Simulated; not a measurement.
Reactions of BH8NOSi2 (`OBN([SiH3])[SiH3]`).

Gas-phase electronic energies from the program, PBE0-D4/def2-TZVP geometries. CBS: MP2 limit from def2 TZ/QZ plus the TZ coupled-cluster correction, frozen cores. This one scheme is used for every species. DFT in def2-TZVPP. B3LYP here is the variant with VWN-RPA as its local correlation; programs differ in this. Elements past krypton have def2 core potentials. For Ga, Ge, Sn outer-core shells are correlated without core-valence functions, which leaves a few kJ/mol of doubt a bond. Scalar relativity is left out up to krypton. Each species was taken in one conformer, which may not be the lowest. Close contacts that the SMILES don't draw, and that count in the energies: Ga···O 2.21 Å in `OB[NH][GaH2]`.

```tsv
reaction	CCSD(T)/CBS(def2) (eV)
`OBN([SiH3])[SiH3]` + `[SiH3]S` → `OBS[SiH3]` + `[SiH3]N[SiH3]`	?
`OBN([SiH3])[SiH3]` + `[OH][GeH3]` → `[SiH3][O][GeH3]` + `OBN[SiH3]`	-0.55
`OBN([SiH3])[SiH3]` + H₂O → `OBO` + `[SiH3]N[SiH3]`	-0.22
`OBN([SiH3])[SiH3]` + `N=C[O][AlH2]` → `[AlH2][O]/C=N\[SiH3]` + `OBN[SiH3]`	0.05
`OBN([SiH3])[SiH3]` + `[NH2][SnH3]` → `[SiH3][NH][SnH3]` + `OBN[SiH3]`	-0.11
`OBN([SiH3])[SiH3]` + `N[Si](N)(O)O` → `N[Si](N)(O)O[SiH3]` + `OBN[SiH3]`	-0.59
`OBN([SiH3])[SiH3]` + `B[SiH2]C` → `B[SiH2]BO` + `CN([SiH3])[SiH3]`	2.18
`OBN([SiH3])[SiH3]` + H₂S → `OBS` + `[SiH3]N[SiH3]`	?
`OBN([SiH3])[SiH3]` + `[NH2][GaH2]` → `OB[NH][GaH2]` + `[SiH3]N[SiH3]`	?
`OBN([SiH3])[SiH3]` + `O[Si]1(Cl)CO1` → `[SiH3]O[Si]1(Cl)CO1` + `OBN[SiH3]`	-0.56
```

(1) Fill in the missing values. (Estimate.)

Largest T1 diagnostic: 0.016, for `B[SiH2]BO`.

Results:

(1) Computed: `OBN([SiH3])[SiH3]` + `[SiH3]S` → `OBS[SiH3]` + `[SiH3]N[SiH3]`: +0.46 eV; `OBN([SiH3])[SiH3]` + H₂S → `OBS` + `[SiH3]N[SiH3]`: +0.43 eV; `OBN([SiH3])[SiH3]` + `[NH2][GaH2]` → `OB[NH][GaH2]` + `[SiH3]N[SiH3]`: +0.14 eV.

Wall times of runs on species here (3 to 14 atoms): PBE0-D4/def2-TZVPP single point (24 runs), 0.2 to 5.5 s each on 2 to 4 threads, plus one NVIDIA H100 GPU for one of the runs; PBE0-D4/def2-TZVP vibrational analysis (19 runs), 0.8 s to 3.2 min each on 2 to 4 threads. They ran on various AMD EPYC, Arm Neoverse and Intel Xeon processors (where recorded). Some hosts and some GPUs were shared, so the times are rough. The program was a development build.
